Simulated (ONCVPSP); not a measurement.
## How hard is this Er (Z = 68) ONCV potential?

Er (Z = 68), optimised norm-conserving Vanderbilt (ONCV), made with ONCVPSP 4.0.1 (PBE, fully relativistic). Core [Kr] 4d10, reference 4f12 5s2 5p6 6s2. Waves: 5s+6s: rc 2.10 bohr, ncon 4, nbas 9, qcut 5.6 1/bohr, 2 projectors; 5p: rc 2.25 bohr, ncon 4, nbas 7, qcut 7.1 1/bohr, 2 projectors, debl 1.7 Ha; d scattering state at 0.12 Ha: rc 1.85 bohr, ncon 5, nbas 8, qcut 4.4 1/bohr, 2 projectors, debl 3.5 Ha; 4f: rc 0.90 bohr, ncon 3, nbas 7, qcut 19.5 1/bohr, 2 projectors, debl 0.7 Ha. Local part: polynomial inside 0.80 bohr (lpopt 5, dvloc0 0 Ha). Core correction: Teter function, fcfact 5, rcfact 1.5.

Open shells are filled in proportion to 2j + 1.

In the d channel the program set the typed energies aside and used 0.050, 3.550 Ha (j = l + 1/2; the other j can differ).

Problem. For each optimised wave give the share of its norm inside rc, the residual kinetic energy above qcut (Ha) and the cutoffs (Ha) for errors of 10, 1, 0.1 and 0.01 mHa per electron.

Solution.

```csv
wave,norm inside rc,residual KE,10 mHa,1 mHa,0.1 mHa,0.01 mHa
5s,0.960,5.6e-06,7.0,10.7,13.1,15.1
6s,0.056,5.5e-06,2.8,9.5,12.7,15.0
5p j=3/2,0.896,3.8e-08,5.7,7.7,15.0,18.4
p projector 2 j=3/2,0.096,9.6e-08,5.2,7.8,16.3,19.9
5p j=1/2,0.933,2.9e-08,7.0,9.1,11.0,15.2
p projector 2 j=1/2,0.109,1.0e-07,6.1,8.2,15.1,19.5
d projector 1 j=5/2,0.330,7.3e-04,6.8,9.3,12.4,23.6
d projector 2 j=5/2,0.126,7.6e-03,9.4,11.4,21.5,79.3
d projector 1 j=3/2,0.350,1.1e-03,7.2,9.8,16.6,32.9
d projector 2 j=3/2,0.129,1.1e-02,9.8,11.9,22.4,69.2
4f j=7/2,0.671,9.0e-05,137.2,157.4,185.8,not reached
f projector 2 j=7/2,0.024,1.5e-07,102.3,130.2,151.5,168.0
4f j=5/2,0.686,4.6e-05,135.7,155.1,173.7,not reached
f projector 2 j=5/2,0.022,1.1e-07,100.7,128.6,149.5,166.4
```

The occupied waves need 157 Ha and 186 Ha for 1 and 0.1 mHa. Note: ghosts flagged at negative energy: s at -315.7 eV, p3/2 at -49.8 eV, p1/2 at -14.2 eV; GHOST(+) flagged for d5/2 at 211.3 eV, d3/2 at 220.1 eV. A true bound ghost makes a file unfit for plane-wave use. Tests left out (the all-electron energies of this program are off by 10 to 40 meV for near-neutral 4f atoms).

Run time: the ONCVPSP run behind this took 8.2 s (wall time) on one thread (processor not recorded).
